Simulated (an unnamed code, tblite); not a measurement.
Removing an electron: ZnMeEt (C3H8Zn). Charge 0, multiplicity 1. Geometry: r2SCAN-D4/def2-SVP. The unnamed code, gas phase; energy differences of separate SCF runs; the oxidised species was run as a doublet alone.

```
atom   x (Å)   y (Å)   z (Å)
 Zn1   0.402   0.613  -0.414
  C2   1.546   2.173  -0.308
  H3   2.529   1.929   0.130
  H4   1.099   2.965   0.316
  H5   1.732   2.609  -1.304
  C6  -0.748  -0.954  -0.529
  C7  -1.085  -1.611   0.815
  H8  -0.265  -1.692  -1.197
  H9  -1.681  -0.664  -1.050
 H10  -1.739  -2.494   0.697
 H11  -0.182  -1.955   1.347
 H12  -1.609  -0.919   1.496
```

The xTB rows come from tblite.

| level | −HOMO (eV) | vertical IE (eV) | −LUMO (eV) | HOMO–LUMO gap (eV) |
| --- | --- | --- | --- | --- |
| GFN1-xTB | 9.94 | 12.93 | 4.91 | 5.03 |
| GFN2-xTB | 9.33 | 12.41 | 4.14 | 5.20 |
| PBE-D4/def2-TZVP | 5.69 | 8.63 | 0.69 | 5.00 |
| r2SCAN-D4/def2-TZVP | 5.90 | 8.64 | 0.33 | 5.56 |
| PBE0-D4/def2-TZVP | 6.80 | 8.78 | -0.05 | 6.85 |

  Raw xTB energy differences between charge states are shifted by several eV; the methods need an empirical correction for them.

The unnamed code was a development build.
